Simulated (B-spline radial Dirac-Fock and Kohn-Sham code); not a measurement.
# Ionisation of each subshell: Pu⁴⁺

System: the Pu⁴⁺ ion, configuration 1s2 2s2 2p6 3s2 3p6 3d10 4s2 4p6 4d10 4f14 5s2 5p6 5d10 5f3 6s2 6p6 6d1 (not the ground configuration); nuclear rms radius 5.8948 fm (A = 244).

Method: Dirac-Fock energy differences between relaxed states, corrected for Breit and QED terms. Computed with a radial finite-basis atomic code. No correlation. Energies are counted from the vacuum level.

All terms are in eV, carry their sign (relaxation lowers the binding energy) and add up to the binding energy; ⟨r⟩ is the mean radius of the orbital in the initial state.

| subshell | −ε (Koopmans) | relaxation | Gaunt | retardation | QED | binding energy | ⟨r⟩ (bohr) |
| --- | --- | --- | --- | --- | --- | --- | --- |
| 1s | 122736.9 | -105.34 | -572.97 | 55.56 | -276.67 | 121837.5 | 0.013 |
| 2s | 23344.4 | -62.52 | -70.36 | 5.50 | -46.40 | 23170.7 | 0.055 |
| 2p1/2 | 22503.6 | -68.52 | -118.53 | 11.13 | -4.09 | 22323.6 | 0.044 |
| 2p3/2 | 18238.0 | -62.00 | -74.26 | 17.90 | -6.15 | 18113.5 | 0.055 |
| 3s | 6058.0 | -34.91 | -13.98 | 1.09 | -10.90 | 5999.3 | 0.142 |
| 3p1/2 | 5675.7 | -36.57 | -23.56 | 1.79 | -1.28 | 5616.1 | 0.134 |
| 3p3/2 | 4677.4 | -32.98 | -14.25 | 3.63 | -1.65 | 4632.2 | 0.152 |
| 3d3/2 | 4077.7 | -36.79 | -10.47 | 1.02 | 0.76 | 4032.3 | 0.131 |
| 3d5/2 | 3879.1 | -35.62 | -7.33 | 1.12 | 0.27 | 3837.6 | 0.137 |
| 4s | 1646.4 | -15.74 | -3.19 | 0.25 | -2.90 | 1624.8 | 0.309 |
| 4p1/2 | 1471.7 | -15.92 | -5.51 | 0.39 | -0.27 | 1450.3 | 0.307 |
| 4p3/2 | 1205.2 | -14.06 | -2.97 | 0.87 | -0.38 | 1188.7 | 0.343 |
| 4d3/2 | 926.8 | -14.39 | -1.68 | 0.13 | 0.23 | 911.1 | 0.339 |
| 4d5/2 | 877.8 | -13.85 | -0.93 | 0.16 | 0.12 | 863.3 | 0.349 |
| 4f5/2 | 510.7 | -14.76 | 0.13 | -0.11 | 0.22 | 496.2 | 0.337 |
| 4f7/2 | 497.9 | -14.47 | 0.47 | -0.10 | 0.17 | 483.9 | 0.342 |
| 5s | 421.7 | -5.91 | -0.66 | 0.04 | -0.72 | 414.4 | 0.643 |
| 5p1/2 | 350.1 | -5.65 | -1.15 | 0.07 | -0.04 | 343.3 | 0.667 |
| 5p3/2 | 285.4 | -4.80 | -0.54 | 0.18 | -0.06 | 280.2 | 0.741 |
| 5d3/2 | 176.5 | -4.17 | -0.16 | 0.00 | 0.07 | 172.2 | 0.822 |
| 5d5/2 | 166.5 | -3.93 | -0.02 | 0.01 | 0.05 | 162.6 | 0.849 |
| 5f | 54.64 | -2.10 | 0.16 | -0.03 | 0.04 | 52.70 | 1.189 |
| 6s | 104.0 | -1.15 | -0.12 | 0.00 | -0.16 | 102.6 | 1.387 |
| 6p1/2 | 79.61 | -1.01 | -0.20 | 0.01 | 0.00 | 78.40 | 1.508 |
| 6p3/2 | 66.74 | -0.71 | -0.08 | 0.03 | -0.01 | 65.97 | 1.693 |
| 6d | 39.32 | -0.25 | 0.00 | 0.00 | 0.01 | 39.09 | 2.262 |

For the deepest level, K (1s), the Breit terms make up -0.425 % of the binding energy, QED -0.227 % and orbital relaxation -0.086 %.

Spin-orbit splittings: 2p 4210.1 eV, 3p 983.9 eV, 3d 194.7 eV, 4p 261.7 eV, 4d 47.79 eV, 4f 12.24 eV, 5p 63.14 eV, 5d 9.61 eV.
